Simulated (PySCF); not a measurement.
Compound: C6H4ClNO2.
Bonds: O1–N2 (double), N2–O3, N2–C4, C4–C5 (aromatic), C5–C6 (aromatic), C6–C7 (aromatic), C7–C8 (aromatic), C8–C9 (aromatic), C9–Cl10, C4–C9 (aromatic). Hydrogens: H11 on C5; H12 on C6; H13 on C7; H14 on C8.

Computed, not measured: PBE0-D3(BJ)/def2-TZVP geometry optimisation, gas phase in PySCF 2.14.0.

**Question.** What internal coordinates does the optimisation give?

**Answer.** 
```csv
bond,length (Å)
"O1=N2, N2–O3",1.210
N2–C4,1.465
C4–C5,1.386
C5–C6,1.381
C6–C7,1.387
C7–C8,1.383
C8–C9,1.389
C9–Cl10,1.713
C4–C9,1.393
C5–H11,1.082
C6–H12,1.083
C7–H13,1.083
C8–H14,1.082
```

Bonds in one row agree within 0.01 Å and their mean is given. A selection of angles:
```csv
angle,degrees
O1–N2–O3,125.5
O1–N2–C4,117.9
N2–C4–C5,116.4
N2–C4–C9,122.7
C5–C4–C9,120.9
C4–C5–C6,120.1
C5–C6–C7,119.5
C6–C7–C8,120.4
C7–C8–C9,120.6
C8–C9–Cl10,118.0
C4–C9–C8,118.5
C4–C9–Cl10,123.5
```

Torsions: O1–N2–C4–C5 143° (anticlinal). The mirror-image conformer, all signs reversed, is as good.

Of the pairs four or more bonds apart, O1···Cl10 is among the closest relative to their van der Waals radii: 2.91 Å, 89 % of the sum of Bondi's values. The 6-membered ring C4–C5–C6–C7–C8–C9 has internal angles of 118.5° to 120.9° (sum 720°, against 720° for a flat polygon); it is planar, 0.01 Å rms from its mean plane, widest ring torsion 2°. N2 (nitro nitrogen) is planar (angles 125.5°, 117.9° and 116.5°, sum 360.0°, 0.01 Å off the plane of its three neighbours).

Point group: C1 (no symmetry element, even within 0.4 Å). No PBE0-D3(BJ)/def2-TZVP frequencies stand behind this structure, so it isn't proved a minimum.

Timing: the PBE0-D3(BJ)/def2-TZVP geometry optimisation behind this (14 atoms in its input) needed 5.1 min (wall time) on 2 threads of AMD EPYC 7R13, with a peak memory of 2.2 GiB. The host was shared with other jobs, which can slow a run.
